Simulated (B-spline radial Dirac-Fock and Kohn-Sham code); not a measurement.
## Successive ionisation energies of thorium: Dirac-Fock against NIST

Level of theory: multi-electron Dirac-Fock with separately optimised hole states, Breit and Lamb-shift corrections added in first order; a radial finite-basis atomic code. Each value is the difference of the configuration-average energies of two neighbouring ions in their tabulated ground configurations. Correlation and solid-state effects are left out. NIST's values refer to the lowest levels; many for high charge states are themselves semi-empirical or theoretical. Where a p, d or f shell is open in either ion the computed value averages over both j values and all terms, while the table refers to the lowest levels; that difference holds spin-orbit splitting (largest in heavy or highly charged ions), term energies where several electrons share open shells, and correlation, and it can reach 10 % or more.

```csv
ion,configuration,computed (eV),NIST (eV),kind,NIST − computed (eV)
Th⁷⁷⁺,[Ne] 3s2 3p1,10340.5,10970 ± 120,theoretical,+629.52
Th⁷⁸⁺,[Ne] 3s2,11340.0,11340 ± 120,theoretical,+0.03
Th⁷⁹⁺,[Ne] 3s1,11513.8,11510 ± 140,theoretical,-3.80
Th⁸⁰⁺,[He] 2s2 2p6,25234.7,24060 ± 150,theoretical,-1174.75
Th⁸¹⁺,[He] 2s2 2p5,25683.7,24480 ± 160,theoretical,-1203.74
Th⁸²⁺,[He] 2s2 2p4,26136.4,24940 ± 170,theoretical,-1196.45
Th⁸³⁺,[He] 2s2 2p3,26592.9,25360 ± 190,theoretical,-1232.89
Th⁸⁴⁺,[He] 2s2 2p2,27053.1,29410 ± 200,theoretical,+2356.93
Th⁸⁵⁺,[He] 2s2 2p1,27517.0,29970 ± 220,theoretical,+2453.00
Th⁸⁸⁺,1s2,123083.5,123091 ± 0.6,theoretical,+7.46
Th⁸⁹⁺,1s1,125249.4,125250.3 ± 0.7,theoretical,+0.94
```
